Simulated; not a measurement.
The same redistribution along the group B, Al, Ga, In.

Calculated with an electronic-structure code (gas phase, PBE0-D4/def2-TZVP geometries, no zero-point term in ΔE). CCSD(T)/CBS adds triple-zeta CCSD(T) − MP2 to the extrapolated MP2 energy (def2 sets, frozen cores). This one scheme is used for every species. DFT in def2-TZVPP. Elements past krypton have def2 core potentials. For Ga, In, Se outer-core shells are correlated without core-valence functions, which leaves a few kJ/mol of doubt a bond. Scalar relativity is left out up to krypton. One conformer a species, not always the lowest.

```csv
reaction,CCSD/CBS(def2) (eV),ωB97X-V (eV),ωB97M-V (eV),B2PLYP (eV),CCSD(T)/CBS(def2) (eV)
`BF` + `NC(O)=[Se]` → `BN` + `OC(F)=[Se]`,0.80,0.74,0.72,0.73,0.75
`[F][AlH2]` + `NC(O)=[Se]` → `[NH2][AlH2]` + `OC(F)=[Se]`,1.76,1.69,1.67,1.70,1.72
`[F][GaH2]` + `NC(O)=[Se]` → `[NH2][GaH2]` + `OC(F)=[Se]`,1.24,1.27,1.25,1.26,1.19
`[F][InH2]` + `NC(O)=[Se]` → `[NH2][InH2]` + `OC(F)=[Se]`,1.39,1.39,1.36,1.37,1.34
```

Largest T1 diagnostic: 0.016, for `[F][InH2]`.

Wall-clock times of runs on species here (4 to 7 atoms): PBE0-D4/def2-TZVPP single point (10 runs), 0.3 to 3.1 s each; PBE0-D4/def2-TZVP vibrational analysis (10 runs), 2.1 s to 1.8 min each. They ran on 2 to 4 threads of various AMD EPYC and Arm Neoverse processors (where recorded). Some hosts were shared, and the program was a development build.
